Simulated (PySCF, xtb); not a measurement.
Si(F)2(H)(NCO) (CHF2NOSi), SMILES F[SiH](F)N=C=O.

GFN2-xTB (xtb) at its own geometry gives an orbital gap of 6.17 eV and a dipole moment of 2.18 D.

Geometry optimised at B3LYP-D3(BJ)/def2-SVP. This is a generated structure with no PubChem entry under its InChIKey; it may be hypothetical. Other conformers were not sampled.

Q: What does PBE/def2-TZVP (PySCF) give? (The exact figures need the calculation; the answer reports its results.)

A: gap 6.89 eV (levels -8.12 and -1.23 eV), dipole 1.35 D.
